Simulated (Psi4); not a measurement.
C4H5N, charge -1, doublet, at a GFN2-xTB geometry (a state made from the parent by changing its charge; the spin is typed, not shown lowest) (a gas-phase anion, which may not be bound at this level).

Psi4 was given this input:
```
memory 2 GB

molecule mol {
-1 2
C    -0.049955   -1.079064    0.561238
C    -1.155021   -0.306735    0.231741
C    -0.710188    0.820842   -0.474398
N     0.733699    0.833109   -0.507901
C     1.097035   -0.442224    0.064460
H    -0.060388   -2.050088    1.046251
H    -2.196072   -0.557461    0.409456
H    -1.236664    1.761882   -0.606954
H     1.143879    1.642558    0.013763
H     2.122124   -0.585571    0.394533
}

set {
  basis 6-31g
  reference uks
}

energy('hse06')
print_variables()
```

Q: What does this run give for the number of basis functions, total energy, <S^2>, nuclear repulsion energy?

A: 
The number of basis functions comes out as 55 and the total energy is -209.768414 Ha. The <S^2> is 0.767 and the nuclear repulsion energy is 157.9932 Eh.

A gas-phase anion may not be bound at this level; its values then depend on the basis.

These values belong to the state on which the SCF converged, which isn't shown to be the lowest.

Q: Roughly what does it cost on one core?

A: about 30 core-seconds (a rough figure).
